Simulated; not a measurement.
Reactions of `CC(CF)CF`.

Program: an electronic-structure code. Geometries: PBE0-D4/def2-TZVP. ΔE: electronic, gas phase. CBS: MP2 limit from def2 TZ/QZ plus the TZ coupled-cluster correction, frozen cores. This one scheme is used for every species, atoms too. For atomizations the MP2-based limit and the directly extrapolated one differ by several kJ/mol either way, and by 10 to 25 for some Ge, Se and Sn compounds, so smaller differences from it don't rank the levels. DFT in def2-TZVPP. No spin–orbit coupling; open shells (•) take unrestricted orbitals. Spin–orbit coupling would lower the free atoms: a little for C, F. Each species was taken in one conformer, which may not be the lowest.

```json
{"reaction": "`CC(CF)CF` + `OC1(O)BC1` → `COC1(O)BC1` + `FCCCF`", "CCSD/CBS(def2) (kJ/mol)": "48", "PBE-D4 (kJ/mol)": "44", "ωB97M-V (kJ/mol)": "47", "B2PLYP (kJ/mol)": "43", "CCSD(T)/CBS(def2) (kJ/mol)": "49"}
{"reaction": "`CC(CF)CF` → `CC(C)C(F)F`", "CCSD/CBS(def2) (kJ/mol)": "-41", "PBE-D4 (kJ/mol)": "-43", "ωB97M-V (kJ/mol)": "-44", "B2PLYP (kJ/mol)": "-41", "CCSD(T)/CBS(def2) (kJ/mol)": "-42"}
{"reaction": "`CC(CF)CF` → `FCCCF` + `[CH2]` (triplet)", "CCSD/CBS(def2) (kJ/mol)": "429", "PBE-D4 (kJ/mol)": "444", "ωB97M-V (kJ/mol)": "443", "B2PLYP (kJ/mol)": "428", "CCSD(T)/CBS(def2) (kJ/mol)": "441"}
{"reaction": "`CC(CF)CF` → `C[CH]CF`• + `[CH2]F`•", "CCSD/CBS(def2) (kJ/mol)": "399", "PBE-D4 (kJ/mol)": "384", "ωB97M-V (kJ/mol)": "405", "B2PLYP (kJ/mol)": "383", "CCSD(T)/CBS(def2) (kJ/mol)": "410"}
{"reaction": "`CC(CF)CF` → `CCC(F)CF`", "CCSD/CBS(def2) (kJ/mol)": "-3", "PBE-D4 (kJ/mol)": "-4", "ωB97M-V (kJ/mol)": "-3", "B2PLYP (kJ/mol)": "-4", "CCSD(T)/CBS(def2) (kJ/mol)": "-3"}
{"reaction": "`CC(CF)CF` + `N[SiH](S)Cl` → `CN[SiH](S)Cl` + `FCCCF`", "CCSD/CBS(def2) (kJ/mol)": "42", "PBE-D4 (kJ/mol)": "36", "ωB97M-V (kJ/mol)": "42", "B2PLYP (kJ/mol)": "39", "CCSD(T)/CBS(def2) (kJ/mol)": "43"}
{"reaction": "`CC(CF)CF` + H₂ → `FCCCF` + CH₄", "CCSD/CBS(def2) (kJ/mol)": "-67", "PBE-D4 (kJ/mol)": "-64", "ωB97M-V (kJ/mol)": "-64", "B2PLYP (kJ/mol)": "-72", "CCSD(T)/CBS(def2) (kJ/mol)": "-62"}
{"reaction": "`CC(CF)CF` + `CBN` → `CBNCF` + `CCCF`", "CCSD/CBS(def2) (kJ/mol)": "15", "PBE-D4 (kJ/mol)": "9", "ωB97M-V (kJ/mol)": "14", "B2PLYP (kJ/mol)": "9", "CCSD(T)/CBS(def2) (kJ/mol)": "15"}
{"reaction": "`CC(CF)CF` + HCl → `CC(Cl)CF` + `CF`", "CCSD/CBS(def2) (kJ/mol)": "31", "PBE-D4 (kJ/mol)": "26", "ωB97M-V (kJ/mol)": "32", "B2PLYP (kJ/mol)": "27", "CCSD(T)/CBS(def2) (kJ/mol)": "31"}
{"reaction": "`CC(CF)CF` → 4 C• + 2 F• + 8 H•", "CCSD/CBS(def2) (kJ/mol)": "5444", "PBE-D4 (kJ/mol)": "5645", "ωB97M-V (kJ/mol)": "5532", "B2PLYP (kJ/mol)": "5463", "CCSD(T)/CBS(def2) (kJ/mol)": "5517"}
```

Largest T1 diagnostic: 0.015, for `[CH2]F`•.

Wall times of runs on species here (2 to 14 atoms): PBE-D4/def2-TZVPP single point (19 runs), 0.1 to 3.9 s each; PBE0-D4/def2-TZVPP single point (19 runs), 0.05 to 4.6 s each; B97M-V/def2-TZVPP single point (16 runs), 0.15 to 15 s each; PBE0-D4/def2-TZVP relaxation (19 runs), 0.15 to 56 s each; PBE0-D4/def2-TZVP vibrational analysis (16 runs), 0.15 s to 4.5 min each; CCSD(T)/def2-TZVPP single point (19 runs), 0.1 s to 20 min each. They ran on 2 to 4 threads of various AMD EPYC, Arm Neoverse and Intel Xeon processors (where recorded). Some hosts were shared, and the program was a development build.
